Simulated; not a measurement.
Problem. Coulomb parameter of the 6d shell of the seaborgium ion Sg3+ in the model configuration [Rn] 5f14 6d1.5 7s1.5, as a second difference U = [E(n + 0.5) + E(n - 0.5) - 2 E(n)] / (0.5)^2 with all orbitals relaxed. "Bare": the charge of the atom changes with n. "Screened": the 7s shell takes up the change at fixed total charge, which measures U(6d,6d) + U(7s,7s) - 2 U(6d,7s). Method: Dirac Kohn-Sham, PBEsol, spin-unpolarised, spherical densities, point nucleus; open shells are shared between the two j in proportion to 2j + 1; computed with a radial shooting solver on a logarithmic mesh with Libxc functionals. Estimate both.

Solution. U(bare) = 10.870 eV, U(screened by 7s) = 0.401 eV.

Run times: 5 timed runs behind this needed 0.22 s of wall time each, on one thread (processor not recorded).
